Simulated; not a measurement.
Species: C$_{6}$H$_{11}$, net charge 0, doublet state. It need not be the lowest isomer of its formula. 
Coordinates optimised at B3LYP-D3(BJ)/def2-TZVP:
```xyz
17

C      2.4752    -0.2363     0.0614
C      1.0531    -0.5971    -0.1952
C     -0.0246     0.2786    -0.2801
C      0.0837     1.6487    -0.1464
C     -1.4039    -0.3186    -0.4879
C     -2.1004    -0.6511     0.8346
H      2.7853    -0.5465     1.0666
H      3.1403    -0.7505    -0.6384
H      2.6615     0.8330    -0.0238
H      0.8418    -1.6559    -0.3077
H      1.0260     2.1405     0.0459
H     -0.7892     2.2816    -0.2313
H     -2.0197     0.3816    -1.0570
H     -1.3202    -1.2249    -1.0924
H     -2.2188     0.2454     1.4460
H     -1.5155    -1.3704     1.4113
H     -3.0901    -1.0790     0.6621
```
Charge 0, spin multiplicity 2.

Property: atomisation energy (electronic, to ground-state atoms), in kcal/mol. Correlated levels leave the core frozen unless marked. UHF or UKS for open shells. No spin-orbit coupling. Non-relativistic. The coupled-cluster limit lacks core correlation, which all-electron functionals hold. CBS marks a two-point X^-3 extrapolation of the correlation energy; Hartree-Fock from the larger set. The bracket is a focal-point correction in the basis named.

```tsv
level	program	atomisation energy (kcal/mol)
HF/6-31G*	unnamed code	1260.1
HF/cc-pVTZ	unnamed code	1260.5
SVWN5/def2-TZVPD	unnamed code	1876.0
PBE-D3(BJ)/def2-TZVPD	unnamed code + dftd3	1690.4
```

**Question.** Predict the RI-MP2/CBS(cc-pVTZ,cc-pVQZ)+[CCSD(T)-MP2]/cc-pVTZ result.

**Answer.** 1650.5 kcal/mol, so PBE-D3(BJ)/def2-TZVPD differs from it by 39.9 kcal/mol.
